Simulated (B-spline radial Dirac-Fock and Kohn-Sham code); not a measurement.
# Es⁴⁺: non-radiative channels of the L3 vacancy

System: Es⁴⁺ in the configuration 1s2 2s2 2p6 3s2 3p6 3d10 4s2 4p6 4d10 4f14 5s2 5p6 5d10 5f9 6s2 6p6, inside a Watson sphere of charge -4 and radius 1.6 Å (a model of the Madelung potential; inside it an electron's potential energy is raised by 36.0 eV).

Input of the calculation (task.json; shells as n, l, electrons):

```json
{"items": [{
  "Z": 99,
  "q": 4,
  "cfg": [[1, 0, 2], [2, 0, 2], [2, 1, 6], [3, 0, 2], [3, 1, 6], [3, 2, 10], [4, 0, 2], [4, 1, 6], [4, 2, 10], [4, 3, 14], [5, 0, 2], [5, 1, 6], [5, 2, 10], [5, 3, 9], [6, 0, 2], [6, 1, 6]],
  "A": 252,
  "rrms": 5.8505,
  "watson": [-4, 1.6],
  "do": ["binding", "quiet", "decay"],
  "holes": ["K", "L1", "L2", "L3", "M1", "M2", "M3", "M4", "M5", "N1", "N2", "N3", "N4", "N5", "N6", "N7"]
}]}
```

Run with: `python xray_run.py task.json out`

Level of theory: independent-particle radiative and Coulomb Auger rates from relativistic LDA hole-state orbitals, with Dirac-Fock energies; an atomic code on a B-spline grid. Kinetic energies are configuration averages from the vacuum level; the two-hole energies are estimated from single-hole states.

```csv
transition,kinetic energy (eV),width (meV),share (%)
L3-M1M3,8017.6,158,3.2
L3-M2M3,8425.1,272,5.4
L3-M2M5,9313.2,86.4,1.7
L3-M3M3,9728.1,288,5.8
L3-M3M4,10370.9,330,6.6
L3-M3M5,10627.0,402,8.1
L3-M4M5,11257.7,867,17.4
L3-M5M5,11510.8,532,10.7
L3-M3N2,13341.2,66.8,1.3
L3-M3N3,13702.5,124,2.5
L3-M3N4,14006.4,78.8,1.6
L3-M3N5,14071.4,94.3,1.9
L3-M5N3,14599.3,72.7,1.5
L3-M4N5,14720.0,145,2.9
L3-M5N4,14903.8,176,3.5
L3-M5N5,14970.0,205,4.1
```

The listed channels hold 78 % of the non-radiative rate. Summed by principal shells, of 4.99 eV in all: LMM 61.7 %, LMN 27.7 %, LMO 5.8 %, LNN 2.9 %, LNO 1.2 %, LMP 0.4 %.
